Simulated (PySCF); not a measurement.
In(H)2(OH)(MeCN) (C₂H₆InNO), SMILES CC#N.[OH][InH2] (of its parts, which are bonded in the computed structure), neutral, multiplicity 1.

Coordinates come from a PBE-D3(BJ)/def2-SVP optimisation. The structure was generated by enumeration; whether it is a known compound was not checked. The def2 effective core potentials stand for the cores of In; spin–orbit coupling is left out.

Level of theory: PBE-D3(BJ)/def2-SVP (PySCF).

Frequencies are harmonic and unscaled.

| mode | ν (cm⁻¹) | IR (km/mol) | moving atoms (share of kinetic energy) |
|---|---|---|---|
| 1 | 69 | 5.8 | N 28 %, O 25 %, H 22 %, C 20 % |
| 2 | 95 | 7.4 | C 45 %, In 17 %, H 16 %, N 16 % |
| 3 | 162 | 22.9 | N 64 %, C 17 %, In 12 % |
| 4 | 184 | 45.4 | O 63 %, C 16 %, H 14 % |
| 5 | 228 | 18.9 | H 94 % |
| 6 | 294 | 12.2 | H 93 % |
| 7 | 369 | 28.1 | H 60 %, C 25 %, N 10 % |
| 8 | 371 | 14.1 | H 44 %, C 40 %, N 13 % |
| 9 | 375 | 9.2 | H 40 %, C 40 %, N 19 % |
| 10 | 403 | 66.2 | H 85 % |
| 11 | 494 | 116.0 | O 68 %, H 17 %, In 14 % |
| 12 | 545 | 117.4 | H 96 % |
| 13 | 563 | 42.8 | H 84 %, O 16 % |
| 14 | 786 | 61.5 | H 92 % |
| 15 | 949 | 2.9 | C 53 %, N 27 %, H 20 % |
| 16 | 984 | 23.0 | H 65 %, C 34 % |
| 17 | 1020 | 1.5 | H 67 %, C 33 % |
| 18 | 1298 | 25.7 | H 78 %, C 22 % |
| 19 | 1370 | 2.6 | H 94 % |
| 20 | 1408 | 8.6 | H 97 % |
| 21 | 1738 | 105.4 | H 100 % |
| 22 | 1776 | 198.6 | H 99 % |
| 23 | 2268 | 51.8 | C 63 %, N 37 % |
| 24 | 2839 | 138.2 | H 95 % |
| 25 | 3042 | 13.1 | H 93 % |
| 26 | 3098 | 0.5 | H 90 %, C 10 % |
| 27 | 3710 | 17.6 | H 94 % |
